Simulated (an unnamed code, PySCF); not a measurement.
Gas-phase reaction 2 R1 → P1, each structure at its B3LYP-D3(BJ)/def2-TZVP stationary point, reached from a drawn start (curvature not checked).
R1: HF (SMILES F), charge 0, multiplicity 1.
P1, F2H2 (SMILES F.F) (charge 0, multiplicity 1, Z-matrix in Å and degrees):
```
F
H 1 0.9278
H 1 1.8046 2 113.20
F 3 0.9318 1 165.29 2 0.00
```

P less R. No zero-point or thermal terms. One arrangement of each flexible species, with no search for the lowest. No counterpoise correction.

Frozen-core correlation throughout. CBS: X⁻³ extrapolation of the correlation energy, Hartree–Fock from the larger set.

Run with the unnamed code (Gaussian basis) for Hartree–Fock, density functionals and correlated methods; PySCF for the D3/D4 terms. All values are computed, each at the level named.

PBE/def2-TZVPPD gives -4.75 kcal/mol for the reaction energy.

Problem. Predict the shift from PBE, with its sign, for: PBE-D3(BJ)/def2-TZVPPD, r2SCAN/def2-TZVPPD, PBE0/def2-TZVPPD, wB97M-V/def2-TZVPPD, B2PLYP/def2-TZVPPD, MP2/CBS(aug-cc-pVTZ, aug-cc-pVQZ), CCSD(T)/CBS(aug-cc-pVTZ, aug-cc-pVQZ).

Solution. PBE-D3(BJ)/def2-TZVPPD -0.24; r2SCAN/def2-TZVPPD -0.27; PBE0/def2-TZVPPD 0.12; wB97M-V/def2-TZVPPD 0.11; B2PLYP/def2-TZVPPD 0.20; MP2/CBS(aug-cc-pVTZ, aug-cc-pVQZ) 0.18; CCSD(T)/CBS(aug-cc-pVTZ, aug-cc-pVQZ) 0.12 kcal/mol. 5 of 7 lie above PBE; the widest gap is to r2SCAN/def2-TZVPPD.

The unnamed code is a quantum-chemistry and plane-wave program.
